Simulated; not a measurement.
**Molecular dynamics of KNb24**

Input:

```yaml
crystal:
  lattice:
    - [6.6, 0.0, 0.0]
    - [4.95, 7.000357, 0.0]
    - [0.0, 0.0, 18.000357]
  atoms:
    - { symbol: Nb, position: [-0.25, 0.3333333, 0.0555545] }
    - { symbol: Nb, position: [0.25, 0.3333333, 0.0555545] }
    - { symbol: Nb, position: [-0.25, 0.6666667, 0.0555545] }
    - { symbol: Nb, position: [0.25, 0.6666667, 0.0555545] }
    - { symbol: Nb, position: [-0.25, 1.0, 0.0555545] }
    - { symbol: Nb, position: [0.25, 1.0, 0.0555545] }
    - { symbol: Nb, position: [-0.00019384, -4.222e-05, 0.17582374] }
    - { symbol: Nb, position: [0.50030862, -0.00020737, 0.17579758] }
    - { symbol: Nb, position: [0.00017488, 0.33304747, 0.17584312] }
    - { symbol: Nb, position: [0.50002212, 0.333263, 0.17579365] }
    - { symbol: Nb, position: [-0.00022339, 0.66700241, 0.17582003] }
    - { symbol: Nb, position: [0.49985695, 0.66703517, 0.17581358] }
    - { symbol: Nb, position: [-0.24990548, 0.33305467, 0.30477259] }
    - { symbol: Nb, position: [0.25007798, 0.33350065, 0.30477429] }
    - { symbol: Nb, position: [-0.24941787, 0.66656439, 0.3049479] }
    - { symbol: Nb, position: [0.24972438, 0.66626698, 0.30492775] }
    - { symbol: Nb, position: [-0.24954915, 0.99931452, 0.30536713] }
    - { symbol: Nb, position: [0.24969221, 1.00050324, 0.30505724] }
    - { symbol: Nb, position: [-0.00064801, 0.0005961, 0.42675633] }
    - { symbol: Nb, position: [0.5005918, -0.00013361, 0.42726765] }
    - { symbol: Nb, position: [0.00071869, 0.33343305, 0.42577868] }
    - { symbol: Nb, position: [0.49943756, 0.33333792, 0.4258396] }
    - { symbol: Nb, position: [0.00068463, 0.66552667, 0.4280544] }
    - { symbol: Nb, position: [0.49950253, 0.66712888, 0.42471117] }
    - { symbol: K, position: [0.66925446, 0.44055656, 0.60884924] }
basis:
  ecutwfc: 420.0
kpoints:
  mp_grid: { grid: [2, 2, 1] }
hamiltonian:
  xc: pbesol
scf:
  occupations: { method: fermi_dirac, width: 0.1 }
  lower_state_search: "off"
md:
  timestep: 2
  n_steps: 170
  ensemble: nvt_langevin
  temperature: 500.0
  initial_velocities: maxwell_boltzmann
  seed: 454754
  friction: 0.01
  constraints: [{ sites: [0, 1, 2, 3, 4, 5] }]
```

Launched with:

```bash
$ dft run input.yaml --threads 4 --pin off --max-ram 10240MiB --backend cpu --events-out ev --progress --plain --runs-dir out
```

It starts from a partly relaxed structure (largest force component 0.06 eV/Å).

Output, in part (step lines):

```
md step     0: t =     0.00 fs  T =   500.0 K  F+E_penalty+E_count = -109395.46951110 eV  E_kin = 1.227970 eV  (10 SCF iters)
md step     1: t =     2.00 fs  T =   488.3 K  F+E_penalty+E_count = -109395.46360079 eV  E_kin = 1.199237 eV  (7 SCF iters)
md step     2: t =     4.00 fs  T =   502.3 K  F+E_penalty+E_count = -109395.44732515 eV  E_kin = 1.233702 eV  (7 SCF iters)
md step     3: t =     6.00 fs  T =   469.6 K  F+E_penalty+E_count = -109395.42127705 eV  E_kin = 1.153203 eV  (7 SCF iters)
md step     4: t =     8.00 fs  T =   431.4 K  F+E_penalty+E_count = -109395.38732785 eV  E_kin = 1.059476 eV  (7 SCF iters)
md step     5: t =    10.00 fs  T =   415.4 K  F+E_penalty+E_count = -109395.34616570 eV  E_kin = 1.020252 eV  (5 SCF iters)
md step     6: t =    12.00 fs  T =   404.0 K  F+E_penalty+E_count = -109395.29892973 eV  E_kin = 0.992130 eV  (6 SCF iters)
md step     7: t =    14.00 fs  T =   393.2 K  F+E_penalty+E_count = -109395.24658229 eV  E_kin = 0.965741 eV  (5 SCF iters)
[... lines left out ...]
md step   170: t =   340.00 fs  T =   634.1 K  F+E_penalty+E_count = -109394.25411786 eV  E_kin = 1.557345 eV  (7 SCF iters)
```

The steps, from the saved trajectory:

```
time (fs)  T (K)  potential energy less start (eV)
        0    500                             0.000
       10    415                             0.123
       20    329                             0.396
       30    260                             0.680
       40    225                             0.861
       50    324                             0.890
       60    356                             0.890
       70    466                             0.894
       80    383                             0.925
       90    352                             0.920
      100    390                             0.894
      110    423                             0.918
      120    467                             1.039
      130    454                             1.158
      140    374                             1.225
      150    311                             1.224
      160    280                             1.191
      170    333                             1.113
      180    397                             1.048
      190    413                             1.040
      200    489                             1.031
      210    490                             1.000
      220    506                             0.988
      230    522                             1.042
      240    484                             1.157
      250    540                             1.243
      260    501                             1.368
      270    490                             1.441
      280    531                             1.509
      290    537                             1.578
      300    466                             1.649
      310    352                             1.660
      320    407                             1.558
      330    482                             1.411
      340    634                             1.215
```

All steps were run. A run of 0.34 ps of so small a system gives no equilibrium averages. Limits of this set-up: coarse k mesh, thin slab, slab without dipole correction.

Mean squared displacements from the first frame to the last: Nb 0.04 Å², K 0.49 Å².

Last frame:

```xyz
25
Lattice="6.6000 0.0000 0.0000 4.9500 7.0004 0.0000 0.0000 0.0000 18.0004" Properties=species:S:1:pos:R:3
Nb 0.000 2.333 1.000
Nb 3.300 2.333 1.000
Nb 1.650 4.667 1.000
Nb 4.950 4.667 1.000
Nb 3.300 7.000 1.000
Nb 6.600 7.000 1.000
Nb 0.004 0.007 3.013
Nb 3.256 -0.063 3.067
Nb 1.698 2.363 3.058
Nb 4.988 2.444 3.074
Nb 3.329 4.623 3.181
Nb 6.478 4.806 3.122
Nb -0.138 2.431 5.331
Nb 3.157 2.498 5.428
Nb 1.562 4.807 5.543
Nb 4.759 4.881 5.415
Nb 3.095 7.177 5.437
Nb 6.533 7.185 5.418
Nb -0.088 0.297 7.627
Nb 3.132 0.214 7.651
Nb 1.423 2.425 7.671
Nb 4.758 2.572 7.637
Nb 3.123 4.952 7.601
Nb 6.446 4.912 7.585
K 6.505 2.522 11.369
```

The run took 21 min on 4 threads of Intel(R) Xeon(R) Platinum 8259CL CPU @ 2.50GHz (Skylake/Cascade Lake) (shared host), peak memory 3.3 GiB.
